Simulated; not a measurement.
Co octafluoroporphyrin (C₂₀H₄CoF₈N₄). Total charge 0; quartet. Geometry PBE-D4/def2-SVP; atoms count from 1.

```xyz
37

F    -2.3916    1.2561   -4.7878
C    -2.0756    0.5148   -3.7294
C    -2.4776   -0.7672   -3.4284
F    -3.2779   -1.5703   -4.1244
C    -1.8571   -1.1164   -2.1693
C    -2.0221   -2.3463   -1.5260
C    -1.4274   -2.6958   -0.3102
N    -0.5931   -1.8982    0.4442
C    -0.2373   -2.6307    1.5570
C     0.6005   -2.2024    2.5907
C     1.2123   -0.9471    2.6522
N     1.0935    0.0605    1.7184
C     1.8558    1.1170    2.1701
C     2.0196    2.3475    1.5276
C     1.4259    2.6965    0.3111
N     0.5934    1.8981   -0.4444
C     0.2390    2.6299   -1.5580
C    -0.5977    2.2011   -2.5925
C    -1.2105    0.9463   -2.6533
N    -1.0931   -0.0607   -1.7187
C     0.8665    3.9322   -1.5061
F     0.7248    4.8763   -2.4326
C     1.6040    3.9737   -0.3443
F     2.3510    4.9676    0.1290
C     2.4766    0.7676    3.4291
F     3.2754    1.5715    4.1259
C     2.0768   -0.5153    3.7286
F     2.3939   -1.2572    4.7864
C    -0.8656   -3.9326    1.5055
F    -0.7229   -4.8771    2.4315
C    -1.6054   -3.9730    0.3451
F    -2.3540   -4.9662   -0.1271
H    -2.6661   -3.0930   -2.0114
H     0.7917   -2.9034    3.4152
H     2.6619    3.0949    2.0140
H    -0.7879    2.9017   -3.4176
Co    0.0003   -0.0001   -0.0002
```

Single mean-field runs in def2-SVP are fitted with def2-universal-jkfit. At PBE0-D4/def2-SVP a doublet of charge 0 lies 0.06 eV below the quartet, each at its own geometry.

**Question.** Estimate the Mulliken populations of the heavy atoms from the PBE0/def2-SVP orbitals of the program.

**Answer.** 
```tsv
atom	charge (e)	spin (α − β)	d electrons
F1	-0.18	0.00	–
C2	0.21	0.01	–
C3	0.21	0.01	–
F4	-0.18	0.00	–
C5	0.08	0.01	–
C6	-0.05	-0.01	–
C7	0.08	0.01	–
N8	-0.43	0.02	–
C9	0.08	0.01	–
C10	-0.05	-0.01	–
C11	0.08	0.01	–
N12	-0.43	0.02	–
C13	0.08	0.01	–
C14	-0.05	-0.01	–
C15	0.08	0.01	–
N16	-0.43	0.02	–
C17	0.08	0.01	–
C18	-0.05	-0.01	–
C19	0.08	0.01	–
N20	-0.43	0.02	–
C21	0.21	0.01	–
F22	-0.18	0.00	–
C23	0.21	0.01	–
F24	-0.18	0.00	–
C25	0.21	0.01	–
F26	-0.18	0.00	–
C27	0.21	0.01	–
F28	-0.18	0.00	–
C29	0.21	0.01	–
F30	-0.18	0.00	–
C31	0.21	0.01	–
F32	-0.18	0.00	–
Co37	0.87	2.78	7.14
```
Mulliken values depend strongly on the basis.

**Question.** Where does the spin sit?

**Answer.** Summed by element: F 0.01, C 0.11, N 0.10, H 0.00, Co 2.78, of 3 unpaired in all. Largest on single atoms: Co37 2.78, N8 0.02, N12 0.02.

**Question.** And the Mayer bond orders between heavy atoms (over 0.3)?

**Answer.** N8–Co37 0.49 (2.04 Å); N12–Co37 0.49 (2.04 Å); N16–Co37 0.49 (2.04 Å); N20–Co37 0.49 (2.04 Å); F1–C2 1.14 (1.33 Å); C2–C3 1.46 (1.38 Å); C2–C19 1.10 (1.45 Å); C3–F4 1.14 (1.33 Å); C3–C5 1.10 (1.45 Å); C5–C6 1.34 (1.40 Å); C5–N20 1.23 (1.38 Å); C6–C7 1.34 (1.40 Å); C7–N8 1.23 (1.38 Å); C7–C31 1.10 (1.45 Å); N8–C9 1.23 (1.38 Å); C9–C10 1.34 (1.40 Å); C9–C29 1.10 (1.45 Å); C10–C11 1.34 (1.40 Å); C11–N12 1.23 (1.38 Å); C11–C27 1.10 (1.45 Å); N12–C13 1.23 (1.38 Å); C13–C14 1.34 (1.40 Å); C13–C25 1.10 (1.45 Å); C14–C15 1.34 (1.40 Å); C15–N16 1.23 (1.38 Å); C15–C23 1.10 (1.45 Å); N16–C17 1.23 (1.38 Å); C17–C18 1.34 (1.40 Å); C17–C21 1.10 (1.45 Å); C18–C19 1.34 (1.40 Å); C19–N20 1.23 (1.38 Å); C21–F22 1.14 (1.33 Å); C21–C23 1.46 (1.38 Å); C23–F24 1.14 (1.33 Å); C25–F26 1.14 (1.33 Å); C25–C27 1.46 (1.38 Å); C27–F28 1.14 (1.33 Å); C29–F30 1.14 (1.33 Å); C29–C31 1.46 (1.38 Å); C31–F32 1.14 (1.33 Å).
